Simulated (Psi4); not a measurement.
C4H5, charge +1, singlet, geometry from GFN2-xTB (a state made from the parent by changing its charge); CAM-B3LYP/def2-SVP (Psi4).

Here is a job for Psi4.
```
memory 2 GB

molecule mol {
1 1
C    -1.494238   -1.060110   -0.615231
C    -0.412442   -0.480098   -0.355467
C     0.194795    0.543183    0.481223
C     1.472258    0.893946    0.457085
H    -2.406917   -1.560709   -0.845536
H     0.322502   -0.954709   -1.039145
H    -0.520280    1.007255    1.148688
H     2.216466    0.458326   -0.190678
H     1.825998    1.668317    1.121014
}

set {
  basis def2-svp
  reference rks
}

energy('cam-b3lyp')
print_variables()
```

Output, abridged:

```
   => Loading Basis Set <=

    Name: DEF2-SVP
    Role: ORBITAL
    Keyword: BASIS

         ---------------------------------------------------------
                                   SCF
               by Justin Turney, Rob Parrish, Andy Simmonett
                          and Daniel G. A. Smith
                              RKS Reference
         ---------------------------------------------------------

  ==> Geometry <==

    Molecular point group: c1
    Full point group: C1

    Geometry (in Angstrom), charge = 1, multiplicity = 1:

       Center              X                  Y                   Z               Mass
    ------------   -----------------  -----------------  -----------------  -----------------
         C           -1.467342676842    -1.048540646769    -0.611595641023    12.000000000000
         C           -0.385546676842    -0.468528646769    -0.351831641023    12.000000000000
         C            0.221690323158     0.554752353231     0.484858358977    12.000000000000
         C            1.499153323158     0.905515353231     0.460720358977    12.000000000000
         H           -2.380021676842    -1.549139646769    -0.841900641023     1.007825032230
         H            0.349397323158    -0.943139646769    -1.035509641023     1.007825032230
         H           -0.493384676842     1.018824353231     1.152323358977     1.007825032230
         H            2.243361323158     0.469895353231    -0.187042641023     1.007825032230
         H            1.852893323158     1.679886353231     1.124649358977     1.007825032230

  Running in c1 symmetry.

  Rotational constants: A =      1.85041  B =      0.14885  C =      0.13777 [cm^-1]
  Rotational constants: A =  55473.99777  B =   4462.40549  C =   4130.16896 [MHz]
  Nuclear repulsion =   97.242214177515947

  Charge       = 1
  Multiplicity = 1
  Electrons    = 28
  Nalpha       = 14
  Nbeta        = 14

  ==> Algorithm <==

  SCF Algorithm Type is DF.
  DIIS enabled.
  MOM disabled.
  Fractional occupation disabled.
  Guess Type is SAD.
  Energy threshold   = 1.00e-06
  Density threshold  = 1.00e-06
  Integral threshold = 1.00e-12

  ==> Primary Basis <==

  Basis Set: DEF2-SVP
    Blend: DEF2-SVP
    Number of shells: 39
    Number of basis functions: 81
    Number of Cartesian functions: 85
    Spherical Harmonics?: true
    Max angular momentum: 2

  ==> DFT Potential <==

   => LibXC <=

    Version 7.1.2
    S. Lehtola, C. Steigemann, M. J. T. Oliveira, and M. A. L. Marques,  SoftwareX 7, 1–5 (2018) (10.1016/j.softx.2017.11.002)

   => Composite Functional: CAM-B3LYP <=

    CAM-B3LYP Hyb-GGA Exchange-Correlation Functional

    T. Yanai, D. P. Tew, and N. C. Handy,  Chem. Phys. Lett. 393, 51 (2004) (10.1016/j.cplett.2004.06.011)

    Deriv               =              1
    GGA                 =           TRUE
    Meta                =          FALSE

    Exchange Hybrid     =           TRUE
    MP2 Hybrid          =          FALSE

   => Exchange Functionals <=

    0.3500         Becke 88 [omega = 0.3300]
    0.4600   Short-range recipe for B88 functional - erf [omega = 0.3300]

   => Exact (HF) Exchange <=

    0.4600            HF,LR [omega = 0.3300]
    0.1900               HF

   => Correlation Functionals <=

    0.1900   Vosko, Wilk & Nusair (VWN5)
    0.8100   Lee, Yang & Parr

   => LibXC Density Thresholds  <==

    XC_HYB_GGA_XC_CAM_B3LYP:  1.00E-14

   => Molecular Quadrature <=

    Radial Scheme          =       TREUTLER
    Pruning Scheme         =           NONE
    Nuclear Scheme         =       TREUTLER

    Blocking Scheme        =         OCTREE
    BS radius alpha        =              1
    Pruning alpha          =              1
    Radial Points          =             75
    Spherical Points       =            302
    Total Points           =         193334
    Total Blocks           =           1484
    Max Points             =            256
    Max Functions          =             80
[...]

  ==> MemDFJK: Density-Fitted J/K Matrices <==

    J tasked:                   Yes
    K tasked:                   Yes
    wK tasked:                  Yes
    Omega:                3.300E-01
    Algorithm:                 Core
    Schwarz Cutoff:           1E-12
    Mask sparsity (%):       1.8595
    Fitting Condition:        1E-10

   => Auxiliary Basis Set <=

  Basis Set: (DEF2-SVP AUX)
    Blend: DEF2-UNIVERSAL-JKFIT
    Number of shells: 130
    Number of basis functions: 390
    Number of Cartesian functions: 456
    Spherical Harmonics?: true
    Max angular momentum: 4

  Minimum eigenvalue in the overlap matrix is 1.2105507182E-03.
  Reciprocal condition number of the overlap matrix is 2.1974163081E-04.
    Using symmetric orthogonalization.

  ==> Pre-Iterations <==

  SCF Guess: Superposition of Atomic Densities via on-the-fly atomic UHF (no occupation information).

   -------------------------
    Irrep   Nso     Nmo
   -------------------------
     A         81      81
   -------------------------
    Total      81      81
   -------------------------

  ==> Iterations <==

                           Total Energy        Delta E     RMS |[F,P]|

   @DF-RKS iter SAD:  -154.39576360442129   -1.54396e+02   0.00000e+00
   @DF-RKS iter   1:  -154.64052628863465   -2.44763e-01   5.95858e-03 DIIS/ADIIS
   @DF-RKS iter   2:  -154.62895556036705    1.15707e-02   6.42749e-03 DIIS/ADIIS
   @DF-RKS iter   3:  -154.77451004184962   -1.45554e-01   1.30998e-03 DIIS/ADIIS
   @DF-RKS iter   4:  -154.78081266498432   -6.30262e-03   3.42904e-04 DIIS/ADIIS
   @DF-RKS iter   5:  -154.78126634781822   -4.53683e-04   1.65115e-04 DIIS/ADIIS
   @DF-RKS iter   6:  -154.78138257898814   -1.16231e-04   3.29306e-05 DIIS
   @DF-RKS iter   7:  -154.78139381772721   -1.12387e-05   1.74586e-05 DIIS
   @DF-RKS iter   8:  -154.78139570906080   -1.89133e-06   3.31787e-06 DIIS
   @DF-RKS iter   9:  -154.78139581323475   -1.04174e-07   5.45929e-07 DIIS
  Energy and wave function converged.

  ==> Post-Iterations <==

   Electrons on quadrature grid:
      Ntotal   =   27.9999997974 ; deviation = -2.026e-07

    Orbital Energies [Eh]
    ---------------------

    Doubly Occupied:

[...]
    Virtual:

[...]
      81A      3.397965

    Final Occupation by Irrep:
              A
    DOCC [    14 ]
    NA   [    14 ]
    NB   [    14 ]

  @DF-RKS Final Energy:  -154.78139581323475

   => Energetics <=

    Nuclear Repulsion Energy =             97.2422141775159474
    One-Electron Energy =                -392.1152619772491903
    Two-Electron Energy =                 156.7485102283169169
    DFT Exchange-Correlation Energy =     -16.6568582418184477
    Empirical Dispersion Energy =           0.0000000000000000
    VV10 Nonlocal Energy =                  0.0000000000000000
    Total Energy =                       -154.7813958132347523

Computation Completed

Properties will be evaluated at   0.000000,   0.000000,   0.000000 [a0]

Properties computed using the SCF density matrix

 Multipole Moments:

 ------------------------------------------------------------------------------------
     Multipole            Electronic (a.u.)      Nuclear  (a.u.)        Total (a.u.)
 ------------------------------------------------------------------------------------

 L = 1.  Multiply by 2.5417464519 to convert [e a0] to [Debye]
 Dipole X            :         -2.2872628            1.4739323           -0.8133306
 Dipole Y            :         -1.5334278            0.6340357           -0.8993921
 Dipole Z            :         -0.8533154            0.1992308           -0.6540846
 Magnitude           :                                                    1.3777661

 ------------------------------------------------------------------------------------

  Variable Map:
  ----------------------------------------------------------------------------
[...]
  Array Variable Map:
  ----------------------------------------------------------------------------
[...]
[...]
```
